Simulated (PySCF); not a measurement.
Positional isomers: silole formyl+trifluoromethyl. Gas-phase values, no solvent. One relaxed conformer stands for each flexible species; it need not be the lowest. Strings in code marks are SMILES. Quantity: electronic energy of isomers of C6H5F3OSi relative to `O=CC1=C[SiH2]C(C(F)(F)F)=C1` (O–C–C–C torsion 180°). Level 1: PBE-D3(BJ)/def2-TZVP // B3LYP-D3(BJ)/def2-SVP (PySCF). Level 2: B3LYP-D3(BJ)/def2-TZVP // B3LYP-D3(BJ)/def2-SVP (PySCF). B3LYP has the VWN-RPA correlation part, as in Gaussian.

```csv
case,level 1 (kcal/mol),level 2 (kcal/mol)
`O=CC1=CC(C(F)(F)F)=C[SiH2]1` (O–C–C–Si torsion 0°),-0.6,-0.3
`O=CC1=CC=C(C(F)(F)F)[SiH2]1` (O–C–C–Si torsion 180°),0.8,1.3
`O=CC1=CC=C[Si@@H]1C(F)(F)F` (O–C–C–Si torsion 1°),0.8,1.3
`O=CC1=C[Si@@H](C(F)(F)F)C=C1` (O–C–C–C torsion 180°),2.4,2.7
`O=CC1=C[SiH2]C=C1C(F)(F)F` (O–C–C–C torsion 0°),5.2,withheld
`O=C[Si@@H]1C=CC(C(F)(F)F)=C1` (O–C–Si–C torsion 129°),7.6,8.4
```

Q: Fit level 2 = a + b·x to the 5 complete rows by least squares, with x = level 1 in kcal/mol. Give a, b and the rms residual, and predict the withheld value.

A: Means of the 5 rows: x̄ = 2.2, ȳ = 2.68 kcal/mol. Σ(x − x̄)² = 40.96 and Σ(x − x̄)(y − ȳ) = 43.1, so b = 1.052 and a = ȳ − b·x̄ = 0.37 kcal/mol. The rms residual is 0.11 kcal/mol. At x = 5.2 the line gives 5.8 kcal/mol. The run for `O=CC1=C[SiH2]C=C1C(F)(F)F` (O–C–C–C torsion 0°) gave 5.5 kcal/mol, so the line is off by 0.3 kcal/mol, more than twice the rms residual.

Codes: PySCF.
